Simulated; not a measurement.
Pu3+, configuration [Xe] 4f14 5d10 5f5 6p6 6d2 (not the ground configuration). Method: Dirac Kohn-Sham, XLYP, spin-unpolarised, spherical densities, finite nucleus; open shells are shared between the two j in proportion to 2j + 1; Fermi nuclear charge, rms radius 5.8948 fm; computed with a radial shooting solver on a logarithmic mesh with Libxc functionals.

Radial electron density D(r) = 4 pi r^2 rho(r):

```
   r/bohr * D(r) (the largest magnitude, 182, reaches the edge; | marks zero)
 0.001898 |                *
 0.002209 |                   *
 0.002592 |                      *
 0.003042 |                          *
 0.003542 |                              *
 0.004156 |                                  *
 0.004877 |                                     *
 0.005678 |                                        *
 0.006663 |                                          *
 0.007819 |                                            *
 0.009176 |                                            *
  0.01068 |                                           *
  0.01254 |                                         *
  0.01471 |                                       *
  0.01713 |                                      *
   0.0201 |                                       *
  0.02358 |                                          *
  0.02746 |                                              *
  0.03222 |                                                   *
  0.03781 |                                                      *
  0.04437 |                                                      *
  0.05165 |                                                   *
  0.06062 |                                              *
  0.07113 |                                            *
  0.08281 |                                              *
  0.09718 |                                                  *
    0.114 |                                                     *
   0.1328 |                                                  *
   0.1558 |                                          *
   0.1828 |                                  *
   0.2146 |                                 *
   0.2498 |                                     *
   0.2931 |                                      *
    0.344 |                                 *
   0.4004 |                       *
   0.4699 |                *
   0.5514 |            *
    0.642 |            *
   0.7534 |          *
   0.8841 |        *
    1.037 |     *
    1.208 |   *
    1.417 |  *
    1.663 |  *
    1.936 | *
    2.272 |*
    2.667 |*
    3.104 *
    3.643 *
    4.275 *
    5.017 *
     5.84 *
    6.854 *
```

D(r) has 4 maxima, at r = 0.00847, 0.0410, 0.114, 0.282 bohr, and minima at 0.0175, 0.0717, 0.201 bohr, inside which lie 2.09, 10.85, 30.13 electrons.

The run behind this took 0.31 s (wall time) on one thread of Arm Neoverse N1. The host was shared with other jobs.
